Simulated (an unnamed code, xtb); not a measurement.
One start, two levels: diboron tetrafluoride (intended: SMILES FB(F)B(F)F), torsions set: F1-B2-B4-F5 = 60 deg.

```xyz
6

F      1.2187    -1.0082     1.1116
B      0.0870    -0.6676     0.5350
F     -0.9067    -1.4633     0.8659
B     -0.0835     0.6682    -0.5340
F      0.5807     0.7903    -1.6636
F     -0.8961     1.6806    -0.3149
```
Charge 0, spin multiplicity 1.

With GFN2-xTB as run in xtb 6.7.1 the first stationary point (minimum) lies 0.16 kcal/mol below the start; the intended bonds are there; point group D2d.

Problem. What does B3LYP (VWN5)/def2-TZVP, restricted as run in the unnamed code give from the same start?

Solution. The same connectivity: the first stationary point (very flat minimum (lowest mode 12 cm⁻¹; its symmetry is not resolved)) lies 1.44 kcal/mol below the start; the intended bonds are there; point group D2d.
Distances (Å): F1–B2 1.323, B2–F3 1.323, B2–B4 1.720, B4–F5 1.323, B4–F6 1.323; angles (°): F1–B2–F3 116.8, F1–B2–B4 121.6, F3–B2–B4 121.6, B2–B4–F5 121.6, B2–B4–F6 121.6, F5–B4–F6 116.8.  Bonds are judged by distance (1.2 times the sum of covalent radii, 1.32 for bridging hydrogen, 1.5 where pieces are held stiffly; atoms across a flat four-ring of two O, N, S or halogen bridges, and doubly bridged s-block atoms, are not joined).
